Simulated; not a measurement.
Ds, 110 electrons, occupied as [Rn] 5f14 6d9 7s1 (a chosen configuration; the ground configuration is not known). Method: scalar-relativistic Kohn-Sham, PBE, spin-unpolarised, spherical densities, finite nucleus; Fermi nuclear charge, rms radius 6.05 fm (estimated from 0.836 A^(1/3) + 0.57 fm); computed with a radial shooting solver on a logarithmic mesh with Libxc functionals.

Local quantities along the radius. ELF = 1/(1 + alpha^2) is the electron localisation function; alpha = (tau - tau_W)/tau_unif compares the Pauli kinetic energy density with that of the uniform gas. tau is taken from the large components.

r (bohr)	ELF	alpha
0.0005377	1.000	0.01175
0.0007346	1.000	0.01437
0.001004	1.000	0.01821
0.001371	0.999	0.02409
0.001873	0.999	0.03370
0.002559	0.997	0.05066
0.003496	0.993	0.08350
0.004776	0.977	0.1541
0.006524	0.907	0.3204
0.008913	0.666	0.7077
0.01218	0.375	1.292
0.01664	0.377	1.285
0.02273	0.629	0.7676
0.0313	0.754	0.5712
0.04276	0.571	0.8660
0.05841	0.348	1.368
0.0798	0.598	0.8206
0.109	0.657	0.7225
0.1489	0.340	1.393
0.2035	0.607	0.8052
0.278	0.643	0.7457
0.3798	0.290	1.566
0.5188	0.628	0.7693
0.7088	0.542	0.9185
0.9683	0.449	1.107
1.333	0.540	0.9238
1.822	0.461	1.081
2.489	0.354	1.350
3.4	0.200	2.002
4.645	0.048	4.470
6.346	0.003	16.95
8.669	0.000	127.7

On this mesh the ELF has minima near r = 0.014, 0.058, 0.15, 0.38, 0.97 bohr, which separate the shells, and maxima near 0.031 (0.75), 0.093 (0.69), 0.24 (0.70), 0.61 (0.63), 1.3 (0.54).

The calculation behind this took 0.24 s of wall time on one thread (processor not recorded).
